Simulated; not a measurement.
Geometry (Å), basis def2-TZVPD:
```xyz
2

N      0.00000     0.00000    -0.13533
H      0.00000     0.00000     0.94729
```

Output of a run of the program:

```
Functional definition: PBE0
integrals: 0.00 GiB planned
230 factors; their error is unknown
mean field: 0.08 GiB planned
mean field evaluation 1: about -1500.8184 eV, gradient 1.3e1 eV
mean field evaluation 2: about -1500.8909 eV, gradient 1.2e1 eV
mean field evaluation 4: about -1501.4923 eV, gradient 7.4e-2 eV
mean field evaluation 8: about -1501.4944 eV, gradient 6.5e-4 eV
mean field -1501.49437844 eV, -55.1789006583 hartree, gradient 3.1e-5 eV, S^2 2.006910; 0 other end points of the search recorded, 0 dependent functions left out
reference -1501.49439397 eV, -55.1789012289 hartree; 5, 3 occupied and 41, 43 virtual orbitals, 230 factors
Total energy: -1501.49439397 eV, -55.1789012289 hartree
```

Problem. Write an input that produces this run.

Solution. This is not unique; one that fits is 
Input:
```yaml
crystal:
  periodic: [false, false, false]
  atoms:
    - {symbol: N, position_ang: [-0.00000000, -0.00000000, -0.13532734]}
    - {symbol: H, position_ang: [0.00000000, 0.00000000, 0.94729136]}
basis:
  gaussian:
    orbitals: def2-TZVPD
hamiltonian:
  xc: {name: PBE0}
magnetization: {spin_polarized: true, initial_magnetization: 2}
```

This state (charge 0, triplet) is run at the relaxed geometry of the species with charge 1 and multiplicity 2.
